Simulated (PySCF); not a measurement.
C2H7F2NSi, SMILES N[SiH2]CC(F)F. Heavy atoms are numbered as in [NH2:1][SiH2:2][CH2:3][CH:4]([F:5])[F:6]. Hydrogens are named by the atom that carries them.

Coordinates come from a PBE0-D3(BJ)/def2-SVP optimisation. The structure was generated by enumeration, and PubChem lists no compound with its InChIKey, so it may never have been made. One conformer was computed; it need not be the lowest.

These are PBE/def2-TZVP (PySCF) values and carry that method's errors.

ESP charges are fitted to the potential on shells at 1.4 to 2.0 van der Waals radii. Atomic charges (e), one atom of each kind:

```
atom        meta-Löwdin  ESP fit  Löwdin
----------  -----------  -------  ------
N1 (NH2)          -0.72    -1.12   -0.26
Si2 (SiH2)         0.70     0.72    0.18
C3 (CH2)          -0.50    -0.59   -0.39
C4 (CH)            0.44     0.42   -0.54
F5                -0.28    -0.22    0.17
H on N1            0.24     0.42    0.15
H on Si2          -0.10    -0.10   -0.03
H on C3            0.13     0.17    0.15
H on C4            0.10     0.05    0.12
```

Computed Mayer and Wiberg (Löwdin basis) orders of the bonds:
| bond | Mayer | Wiberg |
|---|---|---|
| N1–Si2 | 1.17 | 1.55 |
| Si2–C3 | 0.91 | 1.09 |
| C3–C4 | 0.99 | 1.29 |
| C4–F5 | 1.10 | 1.74 |
| C4–F6 | 1.10 | 1.74 |
